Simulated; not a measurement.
Reaction (formal exchange of groups at the Al–O bond): `B[O][AlH][OH]` + CH₃SH → `B[O][AlH][CH2]S` + H₂O

Computed with an electronic-structure code on PBE0-D4/def2-TZVP structures; ΔE is electronic, products minus reactants. CBS: MP2 limit from def2 TZ/QZ plus the TZ coupled-cluster correction, frozen cores. This one scheme is used for every species. Each species was taken in one conformer, which may not be the lowest.

`B[O][AlH][OH]`:

Cartesian coordinates in Å:
```
B -0.847 0.677 1.456
O -0.380 0.266 0.277
Al 0.186 -0.240 -1.225
O 1.605 -1.141 -1.344
H -1.608 -0.025 2.072
H -0.501 1.745 1.895
H -0.606 0.126 -2.522
H 2.152 -1.409 -0.609
```

CH₃SH:

Cartesian coordinates in Å:
```
C 0.420 0.082 -0.242
S -1.232 -0.612 -0.014
H 0.400 1.171 -0.239
H 0.758 -0.256 -1.222
H 1.116 -0.286 0.511
H -1.461 -0.098 1.204
```

`B[O][AlH][CH2]S`:

```xyz
11

B    -0.862    0.257   -2.416
O    -0.720   -0.398   -1.263
Al   -0.453   -1.092    0.245
C     0.592   -0.097    1.563
S     1.132    1.493    0.910
H    -1.804    0.990   -2.571
H    -0.051    0.097   -3.291
H    -1.060   -2.519    0.527
H    -0.026    0.037    2.457
H     1.450   -0.712    1.853
H     1.801    1.944    1.986
```

H₂O:

```xyz
3

O     0.351    0.109   -0.127
H    -0.133   -0.686   -0.361
H    -0.218    0.576    0.488
```

```
          species  SCS-MP2/def2-TZVPP energy (Eh)
  `B[O][AlH][OH]`                      -419.55049
            CH₃SH                      -438.12094
`B[O][AlH][CH2]S`                      -781.29414
              H₂O                       -76.32077
```

Problem. Work out ΔE.

Solution. ΔE = (-781.29414) + (-76.32077) − (-419.55049) − (-438.12094) = 0.05652 Eh = +35.5 kcal/mol. CCSD(T)/CBS gives +33.3 kcal/mol.

Largest T1 diagnostic among the species: 0.014.

The D4 term adds −1.9 kcal/mol with B3LYP and −1.1 kcal/mol with PBE0; it sums over pairs of atoms, weighted by their polarisabilities, and B3LYP, whose exchange is more repulsive, gets the larger term. In def2-TZVPP, CCSD(T) changes the Hartree–Fock value by −4.0 kcal/mol (the triples alone add −0.6 kcal/mol) and MP2 changes it by −3.6 kcal/mol.

B3LYP here is the variant with VWN-RPA as its local correlation; programs differ in this.

Wall-clock times of runs on species here (3 to 11 atoms): PBE0-D4/def2-TZVPP single point (4 runs), 0.2 to 3.1 s each; PBE0-D4/def2-TZVP vibrational analysis (3 runs), 0.8 s to 2.4 min each; PBE0-D4/def2-TZVP relaxation (4 runs), 0.8 to 44 s each; CCSD(T)/def2-TZVPP single point (4 runs), 0.3 s to 2 min each. They ran on 2 to 4 threads of various Arm Neoverse and Intel Xeon processors (where recorded). Some hosts were shared, and the program was a development build.
